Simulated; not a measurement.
Reactions of `[AlH2][O]C=S`.

Computed with an electronic-structure code on PBE0-D4/def2-TZVP structures; ΔE is electronic, products minus reactants. CBS: MP2 limit from def2 TZ/QZ plus the TZ coupled-cluster correction, frozen cores. This one scheme is used for every species. Functionals use def2-TZVPP. Elements past krypton have def2 core potentials. For Se, Sn outer-core shells are correlated without core-valence functions, which leaves a few kJ/mol of doubt a bond. Scalar relativity is left out up to krypton. One conformer a species, not always the lowest. Close contacts that the SMILES don't draw, and that count in the energies: Cl···Al 2.57 Å in `O[Si](F)([AlH2])CCl`.

| reaction | CCSD(T)/CBS(def2) (eV) |
| --- | --- |
| `[AlH2][O]C=S` + `BN` → `B[NH][AlH2]` + `OC=S` | 0.59 |
| `[AlH2][O]C=S` + `O[SiH](F)CCl` → `O[Si](F)([AlH2])CCl` + `OC=S` | ? |
| `[AlH2][O]C=S` + `CC(C)(C)O` → `CC(C)(C)[O][AlH2]` + `OC=S` | 0.02 |
| `[AlH2][O]C=S` + `NCF` → `FC[NH][AlH2]` + `OC=S` | 0.48 |
| `[AlH2][O]C=S` + `C=[CH][SnH3]` → `C=[C]([AlH2])[SnH3]` + `OC=S` | 1.28 |
| `[AlH2][O]C=S` + CH₃SH → `CSC=S` + `[OH][AlH2]` | ? |
| `[AlH2][O]C=S` + `C[Se]C` → `C[Se]CC=S` + `[OH][AlH2]` | -0.25 |

(1) Fill in the missing values. (Estimate.)

Largest T1 diagnostic: 0.018, for `[AlH2][O]C=S`.

## Answers

(1) Computed: `[AlH2][O]C=S` + `O[SiH](F)CCl` → `O[Si](F)([AlH2])CCl` + `OC=S`: +1.40 eV; `[AlH2][O]C=S` + CH₃SH → `CSC=S` + `[OH][AlH2]`: -0.33 eV.

Wall times of runs on species here (5 to 17 atoms): PBE0-D4/def2-TZVPP single point (17 runs), 0.35 to 11 s each on 2 to 4 threads, plus one NVIDIA H100 GPU for one of the runs; PBE0-D4/def2-TZVP vibrational analysis (13 runs), 7.5 s to 4.8 min each on 2 to 4 threads. They ran on various AMD EPYC, Arm Neoverse and Intel Xeon processors (where recorded). Some hosts and some GPUs were shared, and the program was a development build.
